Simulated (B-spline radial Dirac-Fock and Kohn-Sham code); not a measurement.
**X-ray emission lines of Md¹⁴⁺**

System: Md¹⁴⁺, configuration [Xe] 4f14 5d10 5f6 6s2 6p1.

Model: ΔSCF Dirac-Fock with Breit, self-energy and vacuum polarisation, finite nucleus, configuration average. Program: an atomic code on a B-spline grid. A line energy is the difference of two single-hole energies; the list is a selection of electric-dipole transitions between resolved j subshells. The model has no electron correlation.

```csv
line,energy (eV),wavelength (Å)
K-N3,144096.2,0.086043
K-N2,143697.8,0.086281
K-M3,139958.5,0.088586
K-M2,138512.0,0.089512
K-L3,124166.0,0.099854
K-L2,118083.8,0.10500
L1-O3,28125.6,0.44082
L2-O4,27298.0,0.45419
L1-N3,26972.0,0.45968
L1-N2,26573.5,0.46657
L2-N4,26330.9,0.47087
L2-N1,25409.9,0.48794
```

Values without a named source are computed, but for edge energies of neutral atoms, which are taken from tables.
